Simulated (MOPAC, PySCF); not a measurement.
C₅H₁₀, SMILES `C[C@@H]1C[C@H]1C`, neutral singlet in the gas phase. 

Cartesian coordinates (Å):
```xyz
15

C      1.9787     0.1011    -0.2206
C      0.6336    -0.1990     0.3746
C     -0.2705    -1.2023    -0.2794
C     -0.6207     0.2567    -0.3034
C     -1.7842     0.7637     0.4983
H      1.9337     0.0684    -1.3127
H      2.3306     1.0959     0.0669
H      2.7300    -0.6261     0.1003
H      0.6006    -0.1806     1.4607
H      0.0751    -1.6656    -1.1964
H     -0.8662    -1.8503     0.3532
H     -0.4711     0.7560    -1.2570
H     -2.7274     0.6379    -0.0408
H     -1.6734     1.8253     0.7370
H     -1.8690     0.2190     1.4427
```
Charge 0, spin multiplicity 1.

All levels are single points at this geometry (PBE0-D3(BJ)/def2-TZVP); Pople sets use spherical d functions. Orbital energies aren't observables, and empty levels follow the basis.

B3LYP/6-31G* in PySCF gives dipole (D) = 0.10.

Problem. Estimate the dipole (D) from each of these levels: PBE0-D3(BJ)/def2-TZVP in PySCF; B3LYP/6-311+G** in PySCF; BP86/6-31G* in PySCF; PM3 in MOPAC; PM7 in MOPAC.

Solution. 
```csv
level,dipole (D)
PBE0-D3(BJ)/def2-TZVP in PySCF,0.12
B3LYP/6-311+G** in PySCF,0.14
BP86/6-31G* in PySCF,0.10
PM3 in MOPAC,0.06
PM7 in MOPAC,0.23
```
